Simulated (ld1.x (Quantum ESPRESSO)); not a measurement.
# Pseudopotential generation for In: RRKJ, LDA (PZ), scalar-relativistic.

* Element: indium
* Generator: ld1.x (Quantum ESPRESSO) 7.5
* Type: norm-conserving RRKJ (Kleinman–Bylander form)
* Functional: LDA (PZ)
* Relativity: scalar-relativistic
* Frozen core: [Kr] 4d10
* Valence charge: 3
* Reference configuration: 5s1 5p2
* Partial waves: 5s (bound): rc 1.70 bohr; 5p (bound): rc 2.70 bohr; 5d channel at -0.15 Ry: rc 2.35 bohr
* Local potential: all-electron potential smoothed inside 2.70 bohr (lloc = -1)
* Core correction: a·sin(br)/r model core inside 1.10 bohr
* rho0: 0.02

All-electron outer shells of the reference configuration (LDA (PZ), scalar-relativistic, ld1.x):

```
shell  level (eV)  outermost node (bohr)  outermost maximum (bohr)
   4p      -79.71                   0.42                      0.82
   4d      -20.31                   0.40                      0.94
   5s       -9.48                   1.02                      2.11
   5p       -3.40                   1.14                      2.74
```

Q: Is a potential produced?

A: No. ld1.x (Quantum ESPRESSO) 7.5 stopped with "compute_chi: n is too large": the Bessel-function wave could not be built (negative determinant in compute_phi), and the routine for χ then failed on it.

Cost: the calculation behind this lasted 0.09 s of wall time on one thread (processor not recorded).
